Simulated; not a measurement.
Consider the substitution at a C–C bond: `CCF` + `CB(O)O` → `CB(O)OCF` + CH₄.

Program: an electronic-structure code. Geometries: PBE0-D4/def2-TZVP. ΔE: electronic, gas phase. CBS: MP2 limit from def2 TZ/QZ plus the TZ coupled-cluster correction, frozen cores. This one scheme is used for every species. Functionals use def2-TZVPP. B3LYP here is the variant with VWN-RPA as its local correlation; programs differ in this. One conformer a species, not always the lowest.

Problem. Is it downhill or uphill in electronic energy at CCSD(T)/CBS, and by how much? (Estimate.)

Solution. The calculation gave: Uphill: ΔE = +7.7 kJ/mol.

Problem. What do these levels give: LDA (SPW92), BLYP-D4, r2SCAN0-D4, BHLYP-D4, ωB97M-V, PBE-QIDH, revPBE, BLYP, B3LYP, LC-ωPBE, HF/def2-SVP, HF/CBS(def2)? (Best estimate.)

Solution. The program gave: LDA (SPW92) -0.1, BLYP-D4 0.3, r2SCAN0-D4 2.5, BHLYP-D4 1.4, ωB97M-V 2.9, PBE-QIDH 6.4, revPBE 9.2, BLYP 5.7, B3LYP 5.7, LC-ωPBE 6.7, HF/def2-SVP -5.2, HF/CBS(def2) 4.1 kJ/mol.

Largest T1 diagnostic among the species: 0.012.

At CCSD(T), def2-SVP lies −13.3 kJ/mol from the extrapolated value and def2-TZVPP −3.9 kJ/mol. Leaving LDA and LC-ωPBE aside and taking each functional with its dispersion term where it has one, the values spread over 6.0 kJ/mol, from BLYP-D4 to PBE-QIDH. LDA lies −6.6 kJ/mol from PBE without D4.

Wall times of runs on species here (5 to 12 atoms): BLYP-D4/def2-TZVPP single point (4 runs), 0.25 to 3 s each; PBE0-D4/def2-TZVP vibrational analysis (4 runs), 1.7 s to 3.7 min each. They ran on 2 to 4 threads (processor not recorded). The program was a development build.
